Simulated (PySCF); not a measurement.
H3AsBFO (SMILES OB(F)[AsH2]), singlet, at a GFN2-xTB geometry; PBE0/6-31G, IEF-PCM(tetrahydrofuran) in PySCF.

PySCF was given this input:
```python
from pyscf import gto, scf, dft, solvent

mol = gto.Mole()
mol.atom = '''
    B    -0.910301    0.299365    0.342180
    As    0.890995   -0.326772   -0.389021
    H     1.448413   -0.508935    0.989181
    H     1.459382    1.073461   -0.421141
    F    -1.599554   -0.567285    1.088739
    O    -1.532572    1.462013    0.143353
    H    -1.102572    2.131583   -0.386738
'''
mol.basis = '6-31g'
mol.charge = 0
mol.spin = 0
mol.verbose = 4
mol.build()

mf = dft.RKS(mol)
mf.xc = 'pbe0'
mf = mf.PCM()
mf.with_solvent.method = 'IEF-PCM'
mf.with_solvent.eps = 7.4257
mf.with_solvent.vdw_scale = 1.0
mf.kernel()
mf.analyze()
```

It wrote (shortened):

```
PySCF version 2.14.0

[INPUT] verbose = 4
[INPUT] num. atoms = 7
[INPUT] num. electrons = 58
[INPUT] charge = 0
[INPUT] spin (= nelec alpha-beta = 2S) = 0
[INPUT] symmetry False subgroup None
[INPUT] Mole.unit = angstrom
[INPUT] Symbol           X                Y                Z      unit          X                Y                Z       unit  Magmom
[INPUT]  1 B     -0.910301000000   0.299365000000   0.342180000000 AA   -1.720219580918   0.565717861280   0.646626485304 Bohr   0.0
[INPUT]  2 As     0.890995000000  -0.326772000000  -0.389021000000 AA    1.683736528357  -0.617509585176  -0.735143146704 Bohr   0.0
[INPUT]  3 H      1.448413000000  -0.508935000000   0.989181000000 AA    2.737103885260  -0.961747765206   1.869281177623 Bohr   0.0
[INPUT]  4 H      1.459382000000   1.073461000000  -0.421141000000 AA    2.757832291120   2.028547295402  -0.795841149825 Bohr   0.0
[INPUT]  5 F     -1.599554000000  -0.567285000000   1.088739000000 AA   -3.022718981453  -1.072013284574   2.057418531133 Bohr   0.0
[INPUT]  6 O     -1.532572000000   1.462013000000   0.143353000000 AA   -2.896141346177   2.762804160554   0.270897909135 Bohr   0.0
[INPUT]  7 H     -1.102572000000   2.131583000000  -0.386738000000 AA   -2.083559112614   4.028108081779  -0.730828901962 Bohr   0.0

nuclear repulsion = 237.211108235067
number of shells = 32
number of NR pGTOs = 168
number of NR cGTOs = 60
basis = 6-31g
ecp = {}

******** <class 'pyscf.solvent._attach_solvent.PCMRKS'> ********
method = PCMRKS
initial guess = minao
damping factor = 0
level_shift factor = 0
DIIS = <class 'pyscf.scf.diis.CDIIS'>
diis_start_cycle = 1
diis_space = 8
diis_damp = 0
SCF conv_tol = 1e-09
SCF conv_tol_grad = None
SCF max_cycles = 50
direct_scf = True
direct_scf_tol = 1e-13
XC library pyscf.dft.libxc version 7.1.2
    S. Lehtola, C. Steigemann, M. J. T. Oliveira, and M. A. L. Marques,  SoftwareX 7, 1–5 (2018)
XC functionals = pbe0
    C. Adamo and V. Barone,  J. Chem. Phys. 110, 6158 (1999)
    M. Ernzerhof and G. E. Scuseria,  J. Chem. Phys. 110, 5029 (1999)
radial grids:
    Treutler-Ahlrichs [JCP 102, 346 (1995); DOI:10.1063/1.469408] (M4) radial grids

becke partition: Becke, JCP 88, 2547 (1988); DOI:10.1063/1.454033
pruning grids: <function nwchem_prune>
grids dens level: 3
symmetrized grids: False
atomic radii adjust function: <function treutler_atomic_radii_adjust>
small_rho_cutoff = 0
******** <class 'pyscf.solvent.pcm.PCM'> (In testing) ********

WARN: PCM is an experimental feature. It is still in testing.
Features and APIs may be changed in the future.

lebedev_order = 29 (302 grids per sphere)
eps = 7.4257
frozen = False
Set gradient conv threshold to 3.16228e-05
Initial guess from minao.
tot grids = 92240
PCM E_diel = -0.00314830734373506
Solvent Energy = -0.00314830734373506
init E= -2436.42797288779
  HOMO = -0.279836620300685  LUMO = -0.0203207039442437  gap/eV = 7.06179
PCM E_diel = -0.0311208174563828
Solvent Energy = -0.0311208174563828
cycle= 1 E= -2436.70266609743  delta_E= -0.275  |g|= 0.732  |ddm|= 2.53
  HOMO = -0.234426001081165  LUMO = 0.0389066625877748  gap/eV = 7.43776
PCM E_diel = -0.014642858770215
Solvent Energy = -0.014642858770215
cycle= 2 E= -2436.61369673413  delta_E= 0.089  |g|= 1.03  |ddm|=  1.1
  HOMO = -0.260431978772072  LUMO = 0.0240919526720722  gap/eV = 7.74229
PCM E_diel = -0.0208593577578795
Solvent Energy = -0.0208593577578795
cycle= 3 E= -2436.79989730856  delta_E= -0.186  |g|= 0.0639  |ddm|= 0.641
  HOMO = -0.266876729337621  LUMO = 0.0220563817223161  gap/eV = 7.86227
PCM E_diel = -0.0211071206032093
Solvent Energy = -0.0211071206032093
cycle= 4 E= -2436.80053952931  delta_E= -0.000642  |g|= 0.0296  |ddm|= 0.0757
  HOMO = -0.267443719783888  LUMO = 0.0218621052708889  gap/eV = 7.87241
PCM E_diel = -0.021046582315555
Solvent Energy = -0.021046582315555
cycle= 5 E= -2436.8006617846  delta_E= -0.000122  |g|= 0.00813  |ddm|= 0.02
  HOMO = -0.266742636186684  LUMO = 0.022353366815937  gap/eV = 7.86670
PCM E_diel = -0.0210722680812977
Solvent Energy = -0.0210722680812977
cycle= 6 E= -2436.80067337751  delta_E= -1.16e-05  |g|= 0.00133  |ddm|= 0.00766
  HOMO = -0.266598528428101  LUMO = 0.0224916438054539  gap/eV = 7.86654
PCM E_diel = -0.021065557430858
Solvent Energy = -0.021065557430858
cycle= 7 E= -2436.80067367197  delta_E= -2.94e-07  |g|= 0.00019  |ddm|= 0.00152
  HOMO = -0.266640721201817  LUMO = 0.0224422207360235  gap/eV = 7.86635
PCM E_diel = -0.0210666712289681
Solvent Energy = -0.0210666712289681
cycle= 8 E= -2436.80067368601  delta_E= -1.4e-08  |g|= 3.34e-05  |ddm|= 0.000385
  HOMO = -0.266645245381925  LUMO = 0.0224469092073889  gap/eV = 7.86660
PCM E_diel = -0.0210670159841777
Solvent Energy = -0.0210670159841777
cycle= 9 E= -2436.80067368642  delta_E= -4.1e-10  |g|= 9.64e-06  |ddm|= 7.93e-05
  HOMO = -0.266643698269019  LUMO = 0.0224449693522231  gap/eV = 7.86650
PCM E_diel = -0.021067047318281
Solvent Energy = -0.021067047318281
Extra cycle  E= -2436.80067368645  delta_E= -2.46e-11  |g|= 8.31e-06  |ddm|= 3.09e-05
converged SCF energy = -2436.80067368645
**** SCF Summaries ****
Total Energy =                       -2436.800673686446316
Nuclear Repulsion Energy =             237.211108235066547
One-electron Energy =                -3865.625502624914589
Two-electron Energy =                 1191.634787750720079
Two-electron Coulomb Energy =         1298.621040562740063
DFT Exchange-Correlation Energy =     -106.986252812019885
HOMO-LUMO gap [eV] =                     7.866503328649099
**** MO energy ****
MO #1   energy= -426.123348462474  occ= 2
MO #2   energy= -53.913275784058   occ= 2
MO #3   energy= -48.1629920681396  occ= 2
MO #4   energy= -48.1626919673385  occ= 2
MO #5   energy= -48.1616038100377  occ= 2
MO #6   energy= -24.7786398362542  occ= 2
MO #7   energy= -19.2474678719076  occ= 2
MO #8   energy= -7.01330499915745  occ= 2
MO #9   energy= -6.87907889189835  occ= 2
MO #10  energy= -5.05515570146348  occ= 2
MO #11  energy= -5.05390373464173  occ= 2
MO #12  energy= -5.04975450010078  occ= 2
MO #13  energy= -1.59539324101745  occ= 2
MO #14  energy= -1.59432284348205  occ= 2
MO #15  energy= -1.59140022257663  occ= 2
MO #16  energy= -1.59064913795876  occ= 2
MO #17  energy= -1.58841596209398  occ= 2
MO #18  energy= -1.24484997147001  occ= 2
MO #19  energy= -1.08107584825959  occ= 2
MO #20  energy= -0.655612758206243 occ= 2
MO #21  energy= -0.616956990133528 occ= 2
MO #22  energy= -0.529194095428905 occ= 2
MO #23  energy= -0.472873881831851 occ= 2
MO #24  energy= -0.457400868890864 occ= 2
MO #25  energy= -0.418040009482862 occ= 2
MO #26  energy= -0.377050670840493 occ= 2
MO #27  energy= -0.361973986969411 occ= 2
MO #28  energy= -0.328246179355313 occ= 2
MO #29  energy= -0.266643698269019 occ= 2
MO #30  energy= 0.0224449693522231 occ= 0
MO #31  energy= 0.0461338372405202 occ= 0
MO #32  energy= 0.0724846887912363 occ= 0
MO #33  energy= 0.0979534886989364 occ= 0
MO #34  energy= 0.142741331451077  occ= 0
MO #35  energy= 0.209619808785563  occ= 0
MO #36  energy= 0.224243561551639  occ= 0
MO #37  energy= 0.248777709427008  occ= 0
 ** Mulliken pop on meta-lowdin orthogonal AOs  **
 ** Mulliken pop  **
 ** Mulliken atomic charges  **
charge of    0B =      0.31875
charge of    1As =     -0.00019
charge of    2H =      0.02479
charge of    3H =      0.00822
charge of    4F =     -0.28276
charge of    5O =     -0.45603
charge of    6H =      0.38721
Dipole moment(X, Y, Z, Debye):  1.94436,  2.88787, -1.10458
```
